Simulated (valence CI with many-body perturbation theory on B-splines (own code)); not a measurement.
Results of a calculation; reference values are marked as such.
**Sensitivity of CI+MBPT for Cm XCII**

Method: configuration interaction combined with many-body perturbation theory (CI+MBPT): three valence electrons over a frozen Dirac-Fock core [He], radial functions for each j: 6 s, 6 p, 5 d, 3 f, 1 g, with the one-electron correlation potential Σ1 (screened to all orders), the two-electron term Σ2, the three-electron term Σ3, Breit, model QED; selected single and double excitations, second order for the rest, scaled by the run's own slope (own B-spline code, finite nucleus).

No measured spectrum was set against this ion. As an estimate, large intervals hold to a few tenths of a per cent, small ones and those within an open d or f shell to about a per cent.

The reference run has the lowest level (2s^2 2p1/2) J=1/2 and an ionisation energy of 35201.3 eV. Its largest variational space holds 3124 state functions.

Levels are named by their leading jj configuration (3d3/2^4 stands for four electrons in 3d with j = 3/2), which in mixed levels can hold well under half, so a name can repeat and another be missing. Letters in brackets count levels of one name in rising energy.

Changed runs:
A. natural orbitals for correlation on → off
B. highest l with Σ1, explicit Σ2 and valence Breit (higher l get mean screening factors) 3 → 2
C. size limit of the variational space 10000 → 3000; scale of Σ1 1 → 0.8
D. scale of Σ2 1 → -1 (bad on purpose)

Excitation energies of the reference run in × 10³ cm⁻¹, and shifts in cm⁻¹:

```
                     Level  Reference       A       B      C       D
        (2s 2p1/2^2) J=1/2     3538.8   +2045    +161   +955   +5473
        (2s^2 2p3/2) J=3/2      40719   -5793     -43   -828    +827
(2s 2p1/2 2p3/2) J=3/2 [a]      43224   -8310    -174   +117   +2452
    (2s 2p1/2 2p3/2) J=5/2      43567   -7261    +9.3   +119   +3575
(2s 2p1/2 2p3/2) J=3/2 [b]      44480   -3441    +212   +117   +6131
    (2s 2p1/2 2p3/2) J=1/2      44490   -4481    +153   +118   +7484
     (2p1/2^2 2p3/2) J=3/2      48080    -907    +152  +1055  +12217
        (2s 2p3/2^2) J=5/2      84101  -11951    -102   -729   +2555
        (2s 2p3/2^2) J=1/2      85389   -6524    +232   -731   +3251
        (2s 2p3/2^2) J=3/2      85396   -7170    +209   -729   +6672
     (2p1/2 2p3/2^2) J=3/2      88187   -9883     -71   +234   +9403
     (2p1/2 2p3/2^2) J=5/2      88341   -7732    +144   +235   +8633
    Ionisation energy (eV)    35201.3    -1.8  -0.033  -0.16   +0.23
```

Run times: 5 timed runs behind this took 5.2 to 7.8 s of wall time each (median 6.6 s), on one thread of Arm Neoverse N1. The hosts were shared with other jobs.
